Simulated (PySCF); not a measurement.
PySCF input:

```python
from pyscf import gto, scf, dft

mol = gto.M(
    atom='''
    Ba    0.00000000    0.00000000    0.00000000
    Cl    0.00000000    0.00000000    2.82146762
    Cl   -0.00000000   -0.00000000   -2.82146762
    ''',
    basis='def2-tzvpd',
    ecp='def2-tzvp',
    charge=0,
    spin=2,
    symmetry='D2h',
    verbose=4,
)

mf = dft.UKS(mol, xc='pw6b95').density_fit(auxbasis='def2-universal-jkfit')
mf.grids.level = 3
mf.conv_tol = 1e-9
mf.max_cycle = 100
mf.max_memory = 1500
mf.kernel()
if not mf.converged:
    mf = mf.newton()
    mf.kernel(mf.make_rdm1())
mf.analyze()
```

Task: What final total energy does it print?

Result: -946.62327 Eh (PW6B95/def2-TZVPD). This is an excited triplet state of BaCl2 at a fixed linear geometry; the molecule's ground state is a closed-shell singlet.
